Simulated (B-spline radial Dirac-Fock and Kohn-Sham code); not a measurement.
**Bh⁶⁺: non-radiative channels of the 3d5/2 vacancy**

System: the Bh⁶⁺ ion in the configuration 1s2 2s2 2p6 3s2 3p6 3d10 4s2 4p6 4d10 4f14 5s2 5p6 5d10 5f14 6s2 6p6 6d1 (predicted ground configuration).

The run's input, task.json:

```json
{"items": [{
  "Z": 107,
  "q": 6,
  "cfg": [[1, 0, 2], [2, 0, 2], [2, 1, 6], [3, 0, 2], [3, 1, 6], [3, 2, 10], [4, 0, 2], [4, 1, 6], [4, 2, 10], [4, 3, 14], [5, 0, 2], [5, 1, 6], [5, 2, 10], [5, 3, 14], [6, 0, 2], [6, 1, 6], [6, 2, 1]],
  "A": 270,
  "rrms": 5.9733,
  "do": ["binding", "quiet", "decay"],
  "holes": ["K", "L1", "L2", "L3", "M1", "M2", "M3", "M4", "M5", "N1", "N2", "N3", "N4", "N5", "N6", "N7"]
}]}
```

Run with: `python xray_run.py task.json out`

Method: independent-particle rates on relativistic LDA orbitals of the hole state (multipoles up to L = 3, Coulomb Auger matrix elements, transition energies from Dirac-Fock). Computed with a radial B-spline solver. Kinetic energies are configuration averages from the vacuum level; the two-hole energies are estimated from single-hole states.

| transition | kinetic energy (eV) | width (meV) | share (%) |
| --- | --- | --- | --- |
| M5-N1N5 | 1475.2 | 151 | 2.9 |
| M5-N2N5 | 1703.1 | 148 | 2.9 |
| M5-N1N7 | 1967.3 | 100 | 1.9 |
| M5-N2N7 | 2196.2 | 79.9 | 1.5 |
| M5-N3N5 | 2272.3 | 197 | 3.8 |
| M5-N4N5 | 2623.0 | 290 | 5.6 |
| M5-N5N5 | 2719.7 | 313 | 6.1 |
| M5-N4N7 | 3117.0 | 180 | 3.5 |
| M5-N5N6 | 3186.3 | 287 | 5.6 |
| M5-N5N7 | 3216.1 | 465 | 9.0 |
| M5-N6N7 | 3679.3 | 860 | 16.6 |
| M5-N7N7 | 3707.7 | 581 | 11.2 |
| M5-N5O5 | 3823.8 | 116 | 2.2 |
| M5-N6O7 | 4471.9 | 94.1 | 1.8 |
| M5-N7O6 | 4494.3 | 120 | 2.3 |
| M5-N7O7 | 4498.9 | 146 | 2.8 |

The listed channels hold 80 % of the non-radiative rate. Summed by principal shells, of 5.17 eV in all: MNN 74.1 %, MNO 23.0 %, MOO 1.8 %, MNP 0.9 %.
